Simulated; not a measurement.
Reactions of C₂H₆ClNOSi, SMILES `N=C(O)C[SiH2]Cl`.

Calculated with an electronic-structure code (gas phase, PBE0-D4/def2-TZVP geometries, no zero-point term in ΔE). CCSD(T)/CBS adds triple-zeta CCSD(T) − MP2 to the extrapolated MP2 energy (def2 sets, frozen cores). This one scheme is used for every species. Functionals use def2-TZVPP. For Br outer-core shells are correlated without core-valence functions, which leaves a few kJ/mol of doubt a bond. Scalar relativity is left out up to krypton. Each species was taken in one conformer, which may not be the lowest.

```tsv
reaction	CCSD(T)/CBS(def2) (kJ/mol)
`N=C(O)C[SiH2]Cl` + HBr → `N=C(O)CBr` + `[SiH3]Cl`	64
`N=C(O)C[SiH2]Cl` + H₂O → `N=C(O)O` + `C[SiH2]Cl`	13
`N=C(O)C[SiH2]Cl` + H₂S → `N=C(O)CS` + `[SiH3]Cl`	56
`N=C(O)C[SiH2]Cl` + HCl → dichlorosilane + `CC(=N)O`	-96
`N=C(O)C[SiH2]Cl` + `CN[SiH3]` → `CN([SiH3])[SiH2]Cl` + `CC(=N)O`	-75
`N=C(O)C[SiH2]Cl` + `O[SiH](O)F` → `O[SiH](F)O[SiH2]Cl` + `CC(=N)O`	-121
`N=C(O)C[SiH2]Cl` + CH₃NH₂ → `CNC(=N)O` + `C[SiH2]Cl`	?
`N=C(O)C[SiH2]Cl` + `O=CO` → `O=COC[SiH2]Cl` + `N=CO`	?
```

**Question.** Fill in the missing values. (An estimate is asked.)

**Answer.** Computed: `N=C(O)C[SiH2]Cl` + CH₃NH₂ → `CNC(=N)O` + `C[SiH2]Cl`: -19.3 kJ/mol; `N=C(O)C[SiH2]Cl` + `O=CO` → `O=COC[SiH2]Cl` + `N=CO`: +82.8 kJ/mol.

Largest T1 diagnostic: 0.016, for `O=CO`.

Wall times of runs on species here (2 to 13 atoms): PBE0-D4/def2-TZVPP single point (21 runs), 0.2 to 5.5 s each on 2 to 4 threads, plus one NVIDIA H100 GPU for one of the runs; PBE0-D4/def2-TZVP vibrational analysis (17 runs), 0.8 s to 4.7 min each on 2 to 4 threads. They ran on various AMD EPYC and Arm Neoverse processors (where recorded). Some hosts and some GPUs were shared, so the times are rough. The program was a development build.
